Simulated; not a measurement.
One change: `CC(C)(C)[NH][Sn]([CH3])([CH3])[Cl]` becomes `[CH3][SnH]([F])[NH]C(C)(C)C`.

PBE0-D4/def2-TZVP geometries, multiplicity 1. Each molecule was computed in one conformer, which needn't be the lowest.

Elements past krypton have def2 core potentials.

```csv
property,`CC(C)(C)[NH][Sn]([CH3])([CH3])[Cl]`
HOMO energy (ωB97M-V/def2-TZVPP) / eV,-8.97
LUMO energy (PBE/def2-TZVPP) / eV,-1.01
HOMO energy (PBE0/def2-TZVPP) / eV,-6.65
HOMO–LUMO gap (B3LYP/def2-TZVPP) / eV,6.03
size of the dipole moment (PBE/def2-TZVPP) / D,2.61
HOMO–LUMO gap (ωB97M-V/def2-TZVPP) / eV,10.50
```

(1) What does the change do to each property? (An estimate is asked.)

## Answers

(1) The program gave:
```
                                      property  `[CH3][SnH]([F])[NH]C(C)(C)C`  shift
         HOMO energy (ωB97M-V/def2-TZVPP) / eV                          -8.98  -0.01
             LUMO energy (PBE/def2-TZVPP) / eV                          -0.90   0.11
            HOMO energy (PBE0/def2-TZVPP) / eV                          -6.65   0.00
         HOMO–LUMO gap (B3LYP/def2-TZVPP) / eV                           6.15   0.12
size of the dipole moment (PBE/def2-TZVPP) / D                           2.84   0.23
       HOMO–LUMO gap (ωB97M-V/def2-TZVPP) / eV                          10.61   0.11
```

Dipoles are sizes alone; their direction can turn.

B3LYP here is the variant with VWN-RPA as its local correlation; programs differ in this.

Positive LUMOs are unbound, so they and the gaps depend on the basis.

Wall times of runs on species here (22 to 25 atoms): B97M-V/def2-TZVPP single point (2 runs), 4.1 to 7.5 s each; PBE0-D4/def2-TZVPP single point (2 runs), 6.5 to 7 s each; wB97M-V/def2-TZVPP single point (2 runs), 10 to 17 s each; PBE0-D4/def2-TZVP relaxation (2 runs), 35 to 45 s each. They ran on one NVIDIA H100 GPU, with 6 threads (processor not recorded). Some GPUs were shared, and the program was a development build.
